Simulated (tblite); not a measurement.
Species: C7H11NP (charge +1).
Structure used (GFN2-xTB), in Å, numbered top down from 1:
```xyz
20
C7H11NP angstrom
C      2.558    0.443   -0.857
C      1.277    0.003   -0.269
C      0.447   -0.897   -0.831
P     -0.997   -1.118    0.164
C     -2.516   -0.380   -0.551
C     -2.208    1.020   -0.744
N     -1.899    2.111   -0.857
C     -0.376   -0.177    1.589
C      0.831    0.608    1.031
H      2.560    1.526   -0.976
H      2.740   -0.021   -1.822
H      3.380    0.197   -0.186
H      0.611   -1.401   -1.768
H     -1.308   -2.430    0.470
H     -2.761   -0.849   -1.509
H     -3.361   -0.492    0.137
H     -1.139    0.477    2.016
H     -0.057   -0.879    2.364
H      0.560    1.650    0.845
H      1.653    0.620    1.749
```

All values are computed: GFN2-xTB (tblite) harmonic vibrations without scaling, gas phase. Errors from tens to a few hundred cm⁻¹ against measured bands are possible. Modes of hydrogen on phosphorus can be 10 to 20 % off. One conformer, not necessarily the lowest.

Harmonic wavenumbers (cm⁻¹): 46.0, 64.7, 100.1, 113.0, 136.4, 203.7, 286.3, 329.0, 374.0, 432.5, 467.1, 483.4, 541.1, 668.0, 706.0, 725.1, 751.4, 757.2, 798.4, 857.9, 885.7, 904.8, 921.7, 974.3, 996.5, 999.3, 1026.0, 1028.1, 1090.9, 1114.0, 1153.0, 1157.0, 1207.2, 1238.8, 1314.0, 1340.1, 1381.7, 1395.3, 1435.1, 1439.4, 1443.7, 1601.7, 2361.3, 2412.7, 2930.0, 2936.2, 2956.5, 2971.8, 2979.4, 3004.2, 3010.4, 3028.3, 3073.4, 3108.6.

A = 2011, B = 1125, C = 978.0 MHz; mass 140.063 u (most abundant isotopes); point group C1, symmetry number 1.

**Question.** Zero-point energy?

**Answer.** ½Σν̃ = 34831 cm⁻¹ = 416.68 kJ/mol.

**Question.** What is S at 298.15 K and 1 bar for an ideal gas of classical rigid rotors and harmonic oscillators?

**Answer.** Translation 170.49, rotation 122.86, vibration 128.46: S = 421.8 J/(mol K).

**Question.** And Cp and H(298.15 K) − H(0)?

**Answer.** Cp = 168.60 J/(mol K), of which vibrations give 135.34 (their classical limit is 54 R = 449.0); H(298.15 K) − H(0) = 29.92 kJ/mol without the zero-point energy, 20.01 from vibrations.

**Question.** Which modes carry the vibrational entropy at 298.15 K?

**Answer.** 46.0 cm⁻¹: 20.85; 64.7 cm⁻¹: 18.03; 100.1 cm⁻¹: 14.44; 113.0 cm⁻¹: 13.46; 136.4 cm⁻¹: 11.94; 203.7 cm⁻¹: 8.78 J/(mol K); the other 48 give 40.96 together.

**Question.** What must be added to the electronic energy to get the Gibbs energy at 298.15 K and 1 bar?

**Answer.** ZPE + [H(298.15 K) − H(0)] − T·S = 416.68 + 29.92 − 125.76 = 320.84 kJ/mol.

**Question.** How do the functions run with temperature in this model?

**Answer.** 
| T (K) | S (J/(mol K)) | Cp (J/(mol K)) | H − H(0) (kJ/mol) | G − H(0) (kJ/mol) | ln q(vib) |
| --- | --- | --- | --- | --- | --- |
| 150 | 332.9 | 100.0 | 10.16 | -39.77 | 3.35 |
| 250 | 394.2 | 145.3 | 22.36 | -76.19 | 6.08 |
| 400 | 478.0 | 214.9 | 49.51 | -141.69 | 10.14 |
| 600 | 579.1 | 283.9 | 99.87 | -247.61 | 15.56 |
| 900 | 707.6 | 348.8 | 195.61 | -441.27 | 23.27 |

q(vib) and H(0) count from the zero-point level.

Hindered rotation and anharmonicity are outside this model. Other conformers, if any are populated, would add a mixing term that is left out. The structure is chiral; the term R ln 2 for an equal mix with its mirror image is left out.

On one thread, Arm Neoverse V1 (aarch64) (shared host), this took 0.84 s wall. The figure is for the frequency step alone.
